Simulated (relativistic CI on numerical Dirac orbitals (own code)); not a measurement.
# At⁵⁶⁺: sensitivity of the levels to the model

Base calculation: Dirac-Coulomb-Breit CI, orbitals from a KLI potential per configuration, QED by a radiative potential, unscaled Slater integrals.

CI space (outside the closed core [Ar]): 3d¹⁰4s, 3d¹⁰4p, 3d¹⁰4d, 3d¹⁰4f, 3d¹⁰5s, 3d¹⁰5p, 3d¹⁰5d, 3d¹⁰5f, 3d¹⁰5g, 3d¹⁰6s, 3d⁹4s², 3d¹⁰6p, 3d¹⁰6d, 3d¹⁰6f, 3d⁹4s4p, 3d¹⁰7s, 3d⁹4s4d, 3d¹⁰8s, 3d⁹4s4f, 3d⁹4s5s, 3d⁹4s5p, 3d⁹4s5d, 3d⁹4s5f. Double excitations out of closed p, d and f shells are left out; levels of such configurations are missing from the list, as are those of other unlisted configurations, and high levels can miss mixing partners.

Variants: (1) P86 correlation estimate; (2) QED terms removed; (3) one mean potential for all configurations. Shifts of the energy above 3d¹⁰4s ²S1/2, in eV, for the lowest level and the first level of each name with at least 55 % of one term (blank where a level changes its place among those of its configuration and J or its character, or is not in the variant):

```
        Level     Base   Δ(1)   Δ(2)   Δ(3)
 3d¹⁰4s ²S1/2     0.00   0.00   0.00   0.00
3d¹⁰4p ²P°1/2   126.18  +0.09  +2.33  +0.04
3d¹⁰4p ²P°3/2   337.39  +0.09  +2.19  +0.05
 3d¹⁰4d ²D3/2   525.28  +0.17  +2.70  +0.01
 3d¹⁰4d ²D5/2   569.60  +0.17  +2.59  +0.01
3d¹⁰4f ²F°5/2   768.02  +0.56  +2.68  -0.19
3d¹⁰4f ²F°7/2   780.58  +0.56  +2.64  -0.19
 3d¹⁰5s ²S1/2  1451.33  -0.22  +1.37  -0.26
3d¹⁰5p ²P°1/2  1513.23  -0.18  +2.47  -0.21
3d¹⁰5p ²P°3/2  1613.39  -0.18  +2.40  -0.21
 3d¹⁰5d ²D3/2  1703.69  -0.16  +2.64  -0.24
 3d¹⁰5d ²D5/2  1725.34  -0.16  +2.59  -0.24
3d¹⁰5f ²F°5/2  1813.96  +0.53  +2.64  -0.32
3d¹⁰5f ²F°7/2  1821.06  +0.53  +2.61  -0.32
```

At this charge energies of transitions that change n are usually good to better than 1 %, and those within a shell (Δn = 0) to a few per cent.

Ionisation energy from the two ground configurations alone: base 3648.58 eV; QED terms removed 3651.21 eV. The NIST ASD value (semi-empirical) is 3649 eV.

LS names give the leading component of a level, which can be under half, so a name can repeat, a term be missing and a line seem to break the LS rules.

Time and hardware: 4 timed runs behind this took 0.66 to 1.1 s of wall time each, on one thread of Arm Neoverse V2. The hosts were shared with other jobs, which can slow a run.
